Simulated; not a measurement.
ZnMe(SMe) (C2H6SZn), relaxed as a singlet with RKS PBE-D4/def2-SVP, starting from the GFN2-xTB geometry. Force threshold 0.02 eV/Å.

Start:

```xyz
10

Zn    0.627   -0.718    0.130
C     1.516   -1.187   -1.639
H     2.040   -0.327   -2.038
H     0.780   -1.508   -2.367
H     2.231   -1.988   -1.501
S    -0.415   -0.043    2.070
C    -1.528    1.253    1.413
H    -0.953    2.049    0.949
H    -2.063    1.644    2.273
H    -2.235    0.824    0.708
```

```json
{"step": "1", "energy (eV)": "-61400.4958", "largest force component (eV/Å)": "1.688", "SCF passes": "26"}
{"step": "2", "energy (eV)": "-61400.6543", "largest force component (eV/Å)": "0.781", "SCF passes": "29"}
{"step": "3", "energy (eV)": "-61400.6766", "largest force component (eV/Å)": "0.103", "SCF passes": "28"}
{"step": "4", "energy (eV)": "-61400.6779", "largest force component (eV/Å)": "0.025", "SCF passes": "27"}
{"step": "5", "energy (eV)": "-61400.6781", "largest force component (eV/Å)": "0.008", "SCF passes": "30"}
```

Force components are those of the run's own axes.

End:

```tsv
atom	x (Å)	y (Å)	z (Å)
Zn1	0.6142	-0.6486	0.0790
C2	1.4782	-1.1609	-1.5811
H3	2.0409	-0.3109	-2.0178
H4	0.7347	-1.5035	-2.3294
H5	2.1940	-1.9907	-1.4068
S6	-0.3384	-0.0975	1.9775
C7	-1.4911	1.2175	1.3890
H8	-0.9573	2.0781	0.9399
H9	-2.0356	1.5840	2.2810
H10	-2.2396	0.8325	0.6687
```

By distances, no bond broke or formed. The bond that changes most is Zn1–S6, from 2.30 to 2.19 Å (atoms count from 1).

No frequencies were taken in this run, so the end may be a saddle point.

It took 6.5 s on 4 threads of Arm Neoverse V1 on a shared host.
